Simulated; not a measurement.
The numbers below are computed, except where a source is named.
Rb3+, configuration [Ar] 3d10 4s2 4p4.

Level of theory: Dirac Kohn-Sham, PBEsol, spin-unpolarised, spherical densities, point nucleus; open shells are shared between the two j in proportion to 2j + 1; speed of light set to 685.18 atomic units (5 times the physical value, a model run) (a radial shooting solver on a logarithmic mesh with Libxc functionals).

Energy parts (hartree):
part                       energy
total                 -2936.90956
kinetic                2938.41615
electron-nucleus      -6973.46132
Hartree                1194.52783
exchange-correlation    -96.39222

Orbitals (lengths in bohr, moments of r in powers of bohr; <r^-3> diverges for s and p1/2):
orbital     occ.  eigenvalue (hartree)   <1/r>     <r^2>  <r^-3>
1s1/2          2             -543.1502   36.53  0.002281       -
2s1/2          2             -72.74469   8.142   0.03904       -
2p1/2          2             -66.18475   8.127   0.03001       -
2p3/2          4             -66.09910   8.116   0.03007    1521
3s1/2          2             -11.84678   2.730    0.3121       -
3p1/2          2              -9.48009   2.625    0.3193       -
3p3/2          4              -9.46728   2.622    0.3198   228.8
3d3/2          4              -5.20202   2.399    0.3333   31.01
3d5/2          6              -5.19972   2.398    0.3335   30.97
4s1/2          2              -2.30420  0.9437     2.263       -
4p1/2    1.33333              -1.71524  0.8366     2.835       -
4p3/2    2.66667              -1.71371  0.8359     2.838   27.43

The highest occupied level is 4p3/2 at -46.632 eV. The density falls to 0.001 e/bohr^3 at r = 3.22 bohr.

The calculation behind this took 0.12 s on one thread (processor not recorded).
